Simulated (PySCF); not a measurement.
Finite-field polarisability of Ar²⁺ (argon, charge +2)

[Ne] 3s2 3p4, high-spin 3P determinant. Computed with PySCF 2.14 in dyall-av2z, with no relativity, point nucleus. Frozen: [Ne]. Energy changes in a uniform field (μhartree):

```json
{"axis": "x", "F (au)": "0.0065", "HF": "-101.305", "MP2": "-99.227", "CCSD": "-98.791", "CCSD(T)": "-98.836"}
{"axis": "x", "F (au)": "0.013", "HF": "-405.231", "MP2": "-396.922", "CCSD": "-395.178", "CCSD(T)": "-395.356"}
{"axis": "y", "F (au)": "0.0066", "HF": "-99.864", "MP2": "-99.519", "CCSD": "-99.861", "CCSD(T)": "-99.933"}
{"axis": "y", "F (au)": "0.0132", "HF": "-399.488", "MP2": "-398.108", "CCSD": "-399.480", "CCSD(T)": "-399.765"}
```

By symmetry the remaining axis equals x.

(1) Derive α along x at CCSD(T) from the two fields.

(2) And the mean polarisability at each level?

A double-zeta set is small for polarisabilities.

Results:

(1) With ΔE = −αF²/2 − γF⁴/24, α = −(16 ΔE(F) − ΔE(2F))/(6F²) = 4.679 bohr³.

(2) The components xx, yy, zz at CCSD(T) are 4.679, 4.588, 4.679, the third axis being equal by symmetry to one of the two computed. Means: HF 4.725, MP2 4.654, CCSD 4.646, CCSD(T) 4.648 bohr³.
